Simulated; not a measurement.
Geometry optimisation, RKS PBE0-D4/def2-SVP.

input.yaml

```yaml
crystal:
  periodic: [false, false, false]
  atoms:
    - { symbol: Ga, position_ang: [0.010143, -0.134511, -0.126863] }
    - { symbol: H, position_ang: [0.020859, -0.251919, 1.448679] }
    - { symbol: C, position_ang: [1.752954, -0.095071, -1.031931] }
    - { symbol: H, position_ang: [2.19108, -1.107293, -1.051392] }
    - { symbol: H, position_ang: [1.668026, 0.258017, -2.070155] }
    - { symbol: H, position_ang: [2.458882, 0.553598, -0.491521] }
    - { symbol: C, position_ang: [-1.738816, -0.070786, -1.01832] }
    - { symbol: H, position_ang: [-2.37236, -0.916637, -0.706741] }
    - { symbol: H, position_ang: [-2.261608, 0.850501, -0.711756] }
    - { symbol: H, position_ang: [-1.659059, -0.076038, -2.115021] }
    - { symbol: Cl, position_ang: [0.042831, 2.839134, 1.594432] }
    - { symbol: H, position_ang: [0.047569, 1.543603, 1.928088] }
basis:
  gaussian: { orbitals: def2-SVP }
hamiltonian:
  xc: pbe0
  dispersion: d4
relax:
  f_tol: 0.03
  max_steps: 50
```

Run as:

```bash
$ dft run input.yaml --threads 4 --pin off --max-ram 5120MiB --backend cpu --events-out ev --progress --plain --runs-dir out
```

Q: Where does it end, and by what steps?

A: The run converged. The force dipped under the threshold on the way, but the program's further checks kept it going. After 16 steps the energy has fallen by 0.067 eV; Cl11 moved furthest, 0.57 Å.

| step | energy less start (eV) | largest force component (eV/Å) | accepted |
| --- | --- | --- | --- |
| 0 | 0.0000 | 1.044 | yes |
| 1 | -0.0387 | 0.293 | yes |
| 2 | -0.0429 | 0.217 | yes |
| 3 | -0.0527 | 0.210 | yes |
| 4 | -0.0579 | 0.326 | yes |
| 5 | -0.0580 | 0.337 | yes |
| 6 | -0.0629 | 0.104 | yes |
| 7 | -0.0641 | 0.062 | yes |
| 8 | -0.0649 | 0.043 | yes |
| 9 | -0.0654 | 0.018 | yes |
| 10 | -0.0556 | 0.304 | no |
| 11 | -0.0657 | 0.023 | yes |
| 12 | -0.0656 | 0.102 | no |
| 13 | -0.0660 | 0.012 | yes |
| 14 | -0.0661 | 0.060 | yes |
| 15 | -0.0662 | 0.060 | yes |
| 16 | -0.0667 | 0.008 | yes |

```xyz
12
Properties=species:S:1:pos:R:3
Ga 0.009 -0.059 -0.059
H 0.008 -0.296 1.529
C 1.753 -0.077 -0.967
H 2.114 -1.116 -1.054
H 1.692 0.345 -1.981
H 2.506 0.484 -0.394
C -1.743 -0.018 -0.952
H -2.219 -1.011 -0.886
H -2.414 0.698 -0.455
H -1.662 0.254 -2.014
Cl 0.070 2.629 1.066
H 0.046 1.560 1.814
```

Whether the end is a true minimum wasn't checked by a vibrational analysis.

The run took 34 s on 4 threads of Arm Neoverse V1, on a shared host, peak memory 0.3 GiB.
